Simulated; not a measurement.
Mt, configuration [Rn] 5f14 6d7 7s2 (a chosen configuration; the ground configuration is not known). Method: Dirac Kohn-Sham, PBEsol, spin-unpolarised, spherical densities, finite nucleus; open shells are shared between the two j in proportion to 2j + 1; Fermi nuclear charge, rms radius 6.02 fm (estimated from 0.836 A^(1/3) + 0.57 fm); computed with a radial shooting solver on a logarithmic mesh with Libxc functionals.

Unscreened Slater integrals over Kohn-Sham orbitals (hartree). Large and small components are both included.

\begin{tabular}{lr}
integral & value \\ \hline
F0(6d5/2,6d5/2) & 0.44042 \\
F2(6d5/2,6d5/2) & 0.22692 \\
F4(6d5/2,6d5/2) & 0.14920 \\
F0(6d5/2,6d3/2) & 0.45976 \\
F2(6d5/2,6d3/2) & 0.23698 \\
G2(6d5/2,6d3/2) & 0.23565 \\
G4(6d5/2,6d3/2) & 0.15550 \\
F0(6d5/2,7s1/2) & 0.37245 \\
G2(6d5/2,7s1/2) & 0.14442 \\
F0(6d5/2,6p3/2) & 0.52117 \\
F2(6d5/2,6p3/2) & 0.24642 \\
G1(6d5/2,6p3/2) & 0.27622 \\
G3(6d5/2,6p3/2) & 0.17216 \\
F0(6d3/2,6d3/2) & 0.48190 \\
F2(6d3/2,6d3/2) & 0.25083 \\
F0(6d3/2,7s1/2) & 0.38269 \\
G2(6d3/2,7s1/2) & 0.12995 \\
F0(6d3/2,6p3/2) & 0.55453 \\
F2(6d3/2,6p3/2) & 0.27498 \\
G1(6d3/2,6p3/2) & 0.32588 \\
G3(6d3/2,6p3/2) & 0.20293 \\
F0(7s1/2,7s1/2) & 0.33590 \\
F0(7s1/2,6p3/2) & 0.41059 \\
G1(7s1/2,6p3/2) & 0.056082 \\
F0(6p3/2,6p3/2) & 0.67736 \\
F2(6p3/2,6p3/2) & 0.37037 \\
\end{tabular}

Run time: the run behind this took 0.18 s of wall time on one thread (processor not recorded).
